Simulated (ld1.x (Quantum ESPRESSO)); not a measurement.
## Which change was made? (Np, TM semilocal)

Np (Z = 93), norm-conserving Troullier–Martins (semilocal form), made with ld1.x (Quantum ESPRESSO) 7.5 (Wu–Cohen, scalar-relativistic). Core [Xe] 4f14 5d10 6s2, reference 5f4 6p6 6d1 7s2 7p0. Waves: 7s (bound): rc 3.10 bohr; 6p (bound): rc 1.80 bohr; 6d (bound): rc 3.35 bohr; 5f (bound): rc 1.80 bohr. Local part: the f channel. Core correction: none.

Cutoffs, loose and tight: the cutoffs (Ry, on a coarse ladder) from which the occupation-weighted sum of valence levels, in a spherical-Bessel basis at the reference potential, stays within 10 and 1 mRy of its value at 400 Ry. They do not see the model core or the augmentation charge, which bear on the density cutoff. Test errors are all-electron minus pseudo excitation energies from the reference, over the configurations 5f4 6p6 6d1 7s1 7p0; 5f4 6p6 6d1 7s0 7p0; 5f4 6p6 6d0 7s0 7p0; 5f5 6p6 6d0 7s2 7p0; 5f4 6p6 6d2 7s1 7p0; 5f4 6p6 6d2 7s0 7p0; 5f4 6p6 6d1 7s1.5 7p0; variants that change the core or the reference have their own tests.

The base gives: outcome: generated; cutoff, loose: 90 Ry; cutoff, tight: 100 Ry; bound ghosts: none; largest test error (meV): -87.

Q: After one change the result is: outcome: generated; cutoff, loose: 55 Ry; cutoff, tight: 90 Ry; bound ghosts: none; largest test error (meV): -35. Which change was it?
A. core [Xe] 4f14 5d10, valence charge 15; reference 5f4 6s2 6p6 6d1 7s2 7p0; waves now 6p (bound): rc 1.80 bohr; 6d (bound): rc 3.70 bohr; 5f (bound): rc 1.85 bohr; 6s (bound): rc 2.05 bohr; local potential the s channel; core correction Bessel-smoothed model core, default radius (core density twice the valence density)
B. wave 6p (bound): rc 1.80 bohr becomes 6p (bound): rc 2.68 bohr
C. wave 5f (bound): rc 1.80 bohr becomes 5f (bound): rc 2.54 bohr

A: C. The others give: core [Xe] 4f14 5d10, valence charge 15; reference 5f4 6s2 6p6 6d1 7s2 7p0; waves now 6p (bound): rc 1.80 bohr; 6d (bound): rc 3.70 bohr; 5f (bound): rc 1.85 bohr; 6s (bound): rc 2.05 bohr; local potential the s channel; core correction Bessel-smoothed model core, default radius (core density twice the valence density) → outcome: failed: the pseudo-atom did not reach self-consistency | wave 6p (bound): rc 1.80 bohr becomes 6p (bound): rc 2.68 bohr → outcome: generated; cutoff, loose: 90 Ry; cutoff, tight: 100 Ry; bound ghosts: none; largest test error (meV): -47. In the semilocal form every listed channel keeps its own potential, so the choice of the local channel does not act on these tests. It acts once the file is put into the separable form.

Cost: 4 timed runs behind this (1 unconverged or failed) lasted 2 to 4.3 s of wall time each, on one thread (processor not recorded).
